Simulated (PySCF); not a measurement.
**Finite-field polarisability of Cr⁺ (chromium, charge +1)**

[Ar] 3d5, high-spin 6S determinant. Calculation: PySCF 2.14, in dyall-av2z (16s12p7d2f, 101 functions); the non-relativistic Hamiltonian (point nucleus). Frozen: [Ar]. Energy changes in a uniform field (μhartree):

```
axis  F (au)        HF       MP2      CCSD   CCSD(T)
   x  0.0048  -100.277  -116.392  -118.313  -120.877
   x  0.0096  -401.921  -466.912  -474.881  -485.269
```

Question: Derive α along x at CCSD(T) from the two fields.

Answer: With ΔE = −αF²/2 − γF⁴/24, α = −(16 ΔE(F) − ΔE(2F))/(6F²) = 10.48 bohr³.

Question: And the mean polarisability at each level?

Answer: HF 8.699, MP2 10.09, CCSD 10.26, CCSD(T) 10.48 bohr³.

A double-zeta set is small for polarisabilities.
